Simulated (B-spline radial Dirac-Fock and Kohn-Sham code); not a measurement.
## Compton profile of Po⁶⁵⁺

System: polonium as Po⁶⁵⁺, [Ar] 3d1.

The computed values come from a radial B-spline solver: the impulse approximation on Dirac-Fock orbitals of the configuration average with a finite nucleus. pz is in atomic units of momentum; subshell profiles are per electron, for a selection of subshells; open shells are spread over both j values by their weights.

```tsv
pz	J total	J 1s1/2	J 3p3/2	J 3d5/2
0	0.5456	0.00852	0.0386	0.0254
0.8	0.5440	0.00852	0.0386	0.0254
1	0.5431	0.00852	0.0386	0.0254
1.2	0.5420	0.00852	0.0386	0.0254
1.4	0.5407	0.00852	0.0385	0.0254
1.6	0.5392	0.00851	0.0385	0.0254
1.8	0.5376	0.00851	0.0385	0.0254
2	0.5357	0.00851	0.0385	0.0254
2.5	0.5301	0.00850	0.0384	0.0254
3	0.5233	0.00849	0.0383	0.0254
4	0.5062	0.00847	0.0377	0.0254
5	0.4847	0.00845	0.0366	0.0254
7	0.4310	0.00838	0.0327	0.0251
10	0.3383	0.00823	0.0232	0.0236
15	0.2107	0.00789	0.00842	0.0177
20	0.1410	0.00745	0.00275	0.0105
30	0.07674	0.00636	0.00194	0.00253
40	0.04276	0.00520	0.00126	0.000550
60	0.01520	0.00317	0.000280	3.54e-05
100	0.003432	0.00108	1.70e-05	< 1e-6
```

J(0) = 0.5456. The 3p3/2 subshell gives the largest part, 28 %.

Mean momentum ⟨p⟩ by subshell (a.u.): 1s1/2 94.4, 2s1/2 34.0, 2p1/2 44.3, 2p3/2 37.6, 3s1/2 18.4, 3p1/2 21.8, 3p3/2 19.8, 3d3/2 23.6, 3d5/2 23.0.
